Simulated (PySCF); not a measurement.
**OsCp(CO)2(GeH3): computed shieldings and shifts**

OsCp(CO)2(GeH3), C7H8GeO2Os.

Geometry:
```json
{"atom": "Os1", "x (Å)": "0.181", "y (Å)": "0.367", "z (Å)": "-0.393"}
{"atom": "C2", "x (Å)": "-0.989", "y (Å)": "0.495", "z (Å)": "1.568"}
{"atom": "C3", "x (Å)": "0.036", "y (Å)": "1.497", "z (Å)": "1.588"}
{"atom": "C4", "x (Å)": "1.295", "y (Å)": "0.841", "z (Å)": "1.546"}
{"atom": "C5", "x (Å)": "1.058", "y (Å)": "-0.573", "z (Å)": "1.501"}
{"atom": "C6", "x (Å)": "-0.351", "y (Å)": "-0.778", "z (Å)": "1.521"}
{"atom": "H7", "x (Å)": "-2.063", "y (Å)": "0.670", "z (Å)": "1.610"}
{"atom": "H8", "x (Å)": "-0.124", "y (Å)": "2.573", "z (Å)": "1.640"}
{"atom": "H9", "x (Å)": "2.270", "y (Å)": "1.326", "z (Å)": "1.562"}
{"atom": "H10", "x (Å)": "1.817", "y (Å)": "-1.353", "z (Å)": "1.482"}
{"atom": "H11", "x (Å)": "-0.855", "y (Å)": "-1.743", "z (Å)": "1.507"}
{"atom": "C12", "x (Å)": "1.584", "y (Å)": "0.254", "z (Å)": "-1.631"}
{"atom": "O13", "x (Å)": "2.476", "y (Å)": "0.182", "z (Å)": "-2.354"}
{"atom": "C14", "x (Å)": "-0.760", "y (Å)": "1.502", "z (Å)": "-1.551"}
{"atom": "O15", "x (Å)": "-1.356", "y (Å)": "2.219", "z (Å)": "-2.225"}
{"atom": "Ge16", "x (Å)": "-0.880", "y (Å)": "-1.527", "z (Å)": "-1.626"}
{"atom": "H17", "x (Å)": "-2.360", "y (Å)": "-1.704", "z (Å)": "-1.201"}
{"atom": "H18", "x (Å)": "-0.171", "y (Å)": "-2.866", "z (Å)": "-1.295"}
{"atom": "H19", "x (Å)": "-0.872", "y (Å)": "-1.388", "z (Å)": "-3.165"}
```

GIAO calculations in PySCF 2.14.0 with density-fitted response routines on the PBE0-D3(BJ)/def2-SVP structure: isolated species, scalar relativity only through the core potential, equivalent atoms averaged; basis pcSseg-1 (pcSseg-2 on Ge, def2-TZVP on Os).

(1) Give the isotropic shieldings (ppm) with B3LYP, PBE, PBE0.

(2) And the chemical shifts, against references computed in the same way?

(3) Which part of the shielding of Ge16 depends on the functional?

Results:

(1) 
| atoms | environment | B3LYP | PBE | PBE0 |
| --- | --- | --- | --- | --- |
| Ge16 | germanium bonded to Os, 3 H | 1489 | 1480 | 1539 |
| O13/O15 | oxygen bonded to C | -50.4 | -39.5 | -48.0 |
| C12/C14 | carbon bonded to O, Os | -40.4 | -26.4 | -34.4 |
| C2/C3/C4/C5/C6 | carbon bonded to 2 C, Os, H | 90.5 | 92.2 | 96.5 |
| H7/H8/H9/H10/H11 | hydrogen on a carbon bonded to 2 C, Os | 26.52 | 26.28 | 26.34 |
| H17/H18/H19 | hydrogen on a germanium bonded to Os | 27.51 | 27.14 | 27.36 |
| HOMO–LUMO gap (eV) | – | 5.62 | 4.08 | 6.07 |

(2) 
```
           atoms  nucleus, reference  B3LYP    PBE   PBE0
         O13/O15       $^{17}$O, H2O  384.4  374.1  382.6
         C12/C14       $^{13}$C, TMS  219.6  206.5  218.8
  C2/C3/C4/C5/C6       $^{13}$C, TMS   88.7   87.8   88.0
H7/H8/H9/H10/H11        $^{1}$H, TMS   4.86   4.92   4.93
     H17/H18/H19        $^{1}$H, TMS   3.88   4.06   3.91
```

(3) Diamagnetic: B3LYP 2756, PBE 2757, PBE0 2757 ppm; paramagnetic: B3LYP -1267, PBE -1277, PBE0 -1218 ppm. The diamagnetic part, set mainly by inner electrons, hardly moves; the paramagnetic part goes with low-lying magnetically allowed excitations and carries the spread.

Os is described by an effective core potential, so it has no shielding of its own here; spin–orbit effects on the atoms bonded to it, which can be large, are absent, and the values of these neighbours are rough. Relativistic effects, spin–orbit coupling among them, are left out; they matter for Ge and for the light atoms bonded to it. The averaged C atoms aren't alike in the static structure (σ from 78 to 98 ppm); the average presumes fast exchange among these sites. Unscaled 17O shifts of doubly bonded oxygen tend to come out too high, by tens of ppm or more. Experimental scales use liquid or dissolved standards, which lie at an offset from isolated H2O (liquid H2O: subtract about 36 ppm).

Time and hardware: 3 timed runs behind this (inputs of 19 atoms) took 96 s to 2.2 min of wall time each, on one thread of Arm Neoverse V1. The hosts were shared, so the times are rough.
